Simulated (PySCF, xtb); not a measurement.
Si(H)2(OMe)2 (C2H8O2Si), SMILES O([SiH2]OC)C.

GFN2-xTB (xtb) at its own geometry gives an orbital gap of 6.71 eV and a dipole moment of 1.67 D.

The structure is a stationary point at ωB97X-D3(BJ)/def2-SVP. The values are those of a single conformer.

What does B3LYP/def2-TZVP in PySCF give? (Estimate from the structure and the level; the computed values follow.)

gap 8.33 eV (levels -7.88 and 0.45 eV), dipole 1.62 D.
